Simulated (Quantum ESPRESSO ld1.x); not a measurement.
Results of a calculation; reference values are marked as such.
All-electron atom: Fr3+ in [Hg] 6p3 7p1 (not the ground configuration).

Level of theory: Dirac Kohn-Sham, PW91, spin-unpolarised, spherical densities, point nucleus; open shells fill j = l - 1/2 first (ld1.x of Quantum ESPRESSO 7.5).

Energy parts (hartree):
| part | energy |
|---|---|
| total | -24328.08 |
| kinetic | 29030.98 |
| electron-nucleus | -62045.93 |
| Hartree | 9120.91 |
| exchange-correlation | -434.04 |

Orbitals (lengths in bohr, moments of r in powers of bohr; r(max) is where P^2 peaks):
| orbital | occ. | eigenvalue (hartree) | <1/r> | <r^4> | r(max) | small-component weight |
|---|---|---|---|---|---|---|
| 1s1/2 | 2 | -3720.94 | 111.6 | 2.618e-07 | 0.008939 | 1.12e-01 |
| 2s1/2 | 2 | -680.977 | 27.89 | 0.00003654 | 0.05273 | 2.61e-02 |
| 2p1/2 | 2 | -655.348 | 27.80 | 0.00002125 | 0.03815 | 2.62e-02 |
| 2p3/2 | 4 | -548.372 | 21.37 | 0.00003694 | 0.04646 | 2.26e-02 |
| 3s1/2 | 2 | -168.842 | 10.19 | 0.001308 | 0.1485 | 8.88e-03 |
| 3p1/2 | 2 | -157.245 | 10.09 | 0.001122 | 0.1380 | 8.83e-03 |
| 3p3/2 | 4 | -132.970 | 8.398 | 0.001681 | 0.1546 | 7.78e-03 |
| 3d3/2 | 4 | -114.283 | 8.301 | 0.001082 | 0.1195 | 7.67e-03 |
| 3d5/2 | 6 | -109.227 | 7.941 | 0.001217 | 0.1239 | 7.40e-03 |
| 4s1/2 | 2 | -41.7463 | 4.351 | 0.02751 | 0.3320 | 3.14e-03 |
| 4p1/2 | 2 | -36.6210 | 4.238 | 0.02850 | 0.3287 | 3.04e-03 |
| 4p3/2 | 4 | -30.4788 | 3.654 | 0.04155 | 0.3617 | 2.64e-03 |
| 4d3/2 | 4 | -22.2240 | 3.467 | 0.04554 | 0.3508 | 2.43e-03 |
| 4d5/2 | 6 | -21.0819 | 3.341 | 0.05073 | 0.3606 | 2.33e-03 |
| 4f5/2 | 6 | -10.2906 | 3.044 | 0.06255 | 0.3121 | 1.98e-03 |
| 4f7/2 | 8 | -10.0104 | 2.996 | 0.06607 | 0.3165 | 1.94e-03 |
| 5s1/2 | 2 | -9.30701 | 1.876 | 0.5603 | 0.7046 | 9.35e-04 |
| 5p1/2 | 2 | -7.42592 | 1.760 | 0.7060 | 0.7309 | 8.44e-04 |
| 5p3/2 | 4 | -6.10672 | 1.547 | 1.051 | 0.8040 | 7.12e-04 |
| 5d3/2 | 4 | -3.39471 | 1.306 | 2.099 | 0.8923 | 5.28e-04 |
| 5d5/2 | 6 | -3.21031 | 1.261 | 2.376 | 0.9182 | 5.00e-04 |
| 6s1/2 | 2 | -2.14158 | 0.7765 | 14.42 | 1.554 | 2.13e-04 |
| 6p1/2 | 2 | -1.62966 | 0.6863 | 23.28 | 1.715 | 1.70e-04 |
| 6p3/2 | 1 | -1.41554 | 0.6120 | 34.65 | 1.898 | 1.41e-04 |
| 7p1/2 | 1 | -0.63151 | 0.3100 | 486.6 | 3.943 | 4.45e-05 |
| 7p3/2 | 0 | -0.58216 | 0.2879 | 644.2 | 4.252 | 4.01e-05 |

The highest occupied level is 7p1/2 at -17.184 eV. Summed over all electrons, <r^2> = 62.44 bohr^2, which gives a Langevin (diamagnetic) susceptibility term of -49.5 x 10^-6 cm^3/mol.

Cost: the calculation behind this took 0.92 s (wall time) on one thread (processor not recorded).
